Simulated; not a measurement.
Program: an electronic-structure code. Geometries: PBE0-D4/def2-TZVP. ΔE: electronic, gas phase. CCSD(T)/CBS is the MP2 limit (def2-TZVPP, def2-QZVPP) plus CCSD(T) − MP2 in def2-TZVPP, frozen cores. This one scheme is used for every species. DFT in def2-TZVPP. For As outer-core shells are correlated without core-valence functions, which leaves a few kJ/mol of doubt a bond. Scalar relativity is left out up to krypton. One conformer a species, not always the lowest.

Consider the substitution at a C–O bond: `BOCO` + `B[AsH2]` → `B[AsH]CO` + `BO`.

CCSD(T)/CBS gives -3.2 kcal/mol.

Problem. Another level gave -2.2 kcal/mol. Which?
A. RPA@PBE/def2-TZVPP
B. SCS-MP2/def2-TZVPP
C. MP2/def2-TZVPP
D. CAM-B3LYP-D4/def2-TZVPP

Solution. A. RPA@PBE/def2-TZVPP -2.2, CAM-B3LYP-D4 -0.7, SCS-MP2/def2-TZVPP -3.3, MP2/def2-TZVPP -4.5 kcal/mol.

Problem. What do rigid-rotor, harmonic-oscillator terms from PBE0-D4/def2-TZVP frequencies (298.15 K, 1 bar) make of the CCSD(T)/CBS value? (Best estimate.)

Solution. The program gave: ΔZPE = +0.6 kcal/mol, ΔH = -2.2 kcal/mol, ΔS = 4 J/(mol·K), ΔG = -2.5 kcal/mol.

Largest T1 diagnostic among the species: 0.014.

From BLYP to BHLYP (50 % exact exchange), in def2-TZVPP and without D4, ΔE moves by +0.9 kcal/mol. The D4 term adds −1.0 kcal/mol with B3LYP and −0.6 kcal/mol with PBE0; it sums over pairs of atoms, weighted by their polarisabilities, and B3LYP, whose exchange is more repulsive, gets the larger term.

B3LYP here is the variant with VWN-RPA as its local correlation; programs differ in this.

CCSD(T)/CBS has its own doubt, a few kJ/mol and more with outer-core shells, so smaller differences from it don't rank the levels.

Wall times of runs on species here (5 to 10 atoms): PBE0-D4/def2-TZVPP single point (4 runs), 0.65 to 3.1 s each on 2 to 4 threads; B3LYP-D4/def2-TZVPP single point (4 runs), 0.85 to 3.7 s each on 2 to 4 threads; CCSD(T)/def2-QZVPP single point, 37 s on 2 threads; PBE0-D4/def2-TZVP vibrational analysis (4 runs), 13 s to 2 min each on 2 to 4 threads. They ran on Arm Neoverse V2 or Intel Xeon Platinum 8375C (where recorded). Some hosts were shared, and the program was a development build.
